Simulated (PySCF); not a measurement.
C3H6OSi, SMILES O=C1CC[SiH2]1. Atoms are numbered in the order given.

```xyz
11

O      1.9478     0.1265     0.8898
C      0.8352    -0.0037     0.4409
C     -0.2615    -1.0268     0.8352
C     -1.4086    -0.6420    -0.1474
Si    -0.3778     0.7814    -0.9250
H      0.1217    -2.0644     0.7174
H     -0.5194    -0.9091     1.9109
H     -2.3380    -0.3168     0.3588
H     -1.6751    -1.4511    -0.8547
H     -0.8752     2.1865    -0.6957
H      0.0026     0.6386    -2.3773
```
Charge 0, spin multiplicity 1.

Geometry optimised at PBE-D3(BJ)/def2-SVP. The geometry has at least one imaginary mode, so it is a saddle point at that level. This is a generated structure with no PubChem entry under its InChIKey; it may be hypothetical.

All values below come from PBE0/pcSseg-1 (PySCF).

GIAO shieldings, no solvent; atoms alike by connectivity are averaged. δ = σ(ref) − σ: ¹⁷O against H2O (σ = 334.2 ppm); ¹³C against TMS (σ = 186.3 ppm); ²⁹Si against TMS (σ = 352.7 ppm); ¹H against TMS (σ = 31.56 ppm), references at their B3LYP-D3(BJ)/def2-TZVP geometries, non-relativistic.

Computed chemical shifts:
| nucleus | atoms | count | δ (ppm) |
|---|---|---|---|
| ¹⁷O | O1 | 1 | 864.2 |
| ¹³C | C2 | 1 | 248.1 |
| ¹³C | C3 | 1 | 66.1 |
| ¹³C | C4 | 1 | 4.0 |
| ²⁹Si | Si5 | 1 | -0.9 |
| ¹H | H10, H11 | 2 | 5.95 |
| ¹H | H6, H7 | 2 | 3.84 |
| ¹H | H8, H9 | 2 | 1.92 |
